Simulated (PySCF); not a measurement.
**Distorted geometries of La(HCOO)3**

La(HCOO)3 (singlet). PySCF 2.14.0, RKS TPSS, La lcecp-1-SVP with ECP46, O def2-SVP, C def2-SVP, H def2-SVP; non-relativistic Hamiltonian with scalar-relativistic core potentials where named; density fitting; no spin-orbit coupling. Relaxed geometry:

```xyz
13

La    0.0000    0.0000    0.0000
O     2.2160   -0.1202    1.1077
O     2.2160    0.1202   -1.1077
C     2.8354    0.0000    0.0000
H     3.9479    0.0000    0.0000
O    -1.0039    1.9792    1.1077
O    -1.2121    1.8590   -1.1077
C    -1.4177    2.4556    0.0000
H    -1.9739    3.4190    0.0000
O    -1.2121   -1.8590    1.1077
O    -1.0039   -1.9792   -1.1077
C    -1.4177   -2.4555    0.0000
H    -1.9740   -3.4190    0.0000
```

Task: Order these distorted geometries by energy above the relaxed one, lowest first.
A.
```xyz
13

La    0.0504    0.0227    0.0239
O     2.2072   -0.0857    1.0902
O     2.2253    0.0678   -1.0938
C     2.8191    0.0096   -0.0144
H     3.9057   -0.0145    0.0108
O    -0.9480    1.9832    1.0804
O    -1.1910    1.9101   -1.1212
C    -1.4078    2.4798    0.0635
H    -2.0172    3.3867    0.0269
O    -1.1913   -1.9056    1.1201
O    -1.0257   -1.9617   -1.1637
C    -1.4148   -2.4763    0.0292
H    -2.0119   -3.4161   -0.0520
```
B.
```xyz
13

La   -0.0659    0.0393   -0.0205
O     2.2461   -0.2923    1.1243
O     2.2538    0.1553   -1.1238
C     2.7784   -0.0002    0.0934
H     3.9689    0.0693   -0.0786
O    -0.9900    1.9443    1.1633
O    -1.2385    1.8098   -1.0993
C    -1.3702    2.4625   -0.1122
H    -1.9598    3.4427    0.0810
O    -1.2414   -1.7949    1.1390
O    -1.0386   -2.0873   -1.1674
C    -1.4330   -2.3276    0.0398
H    -1.9096   -3.4209   -0.0390
```
C.
```xyz
13

La   -0.0139   -0.0057   -0.0316
O     2.1939   -0.0838    1.0978
O     2.2249    0.1586   -1.0897
C     2.8742   -0.0386   -0.0037
H     3.9046    0.0169    0.0054
O    -1.0533    1.9641    1.0843
O    -1.1727    1.9007   -1.1119
C    -1.4342    2.4665    0.0178
H    -1.9891    3.4145    0.0276
O    -1.2121   -1.9049    1.0524
O    -0.9949   -2.0366   -1.0826
C    -1.3778   -2.4165   -0.0078
H    -1.9496   -3.4353    0.0419
```

Result: A (0.50 eV), C (0.82 eV), B (2.02 eV).

Task: Which forces (eV/Å) act in the one that lies 0.50 eV up?

Result: 
```
La  -1.18 -0.56 -0.72
O   -0.30  0.05  1.12
O   -1.04  0.32 -2.46
C    1.15 -0.45  1.42
H    0.94  0.12 -0.05
O    0.85 -0.67  3.16
O   -0.13  0.62  2.05
C   -0.33 -0.55 -5.16
H   -0.29  0.55  0.38
O    0.31  0.35  0.43
O   -0.45 -0.67  3.30
C    0.27  0.83 -3.78
H    0.19  0.06  0.31
```
Forces carry noise of the integration grid, about 0.01 to 0.03 eV/Å.

No frequency check is given that shows the relaxed geometry to be a minimum.

Cost: 4 timed runs behind this (inputs of 13 atoms) took 12 to 85 s of wall time each, on 4 threads of Arm Neoverse V2. The hosts were shared with other jobs.
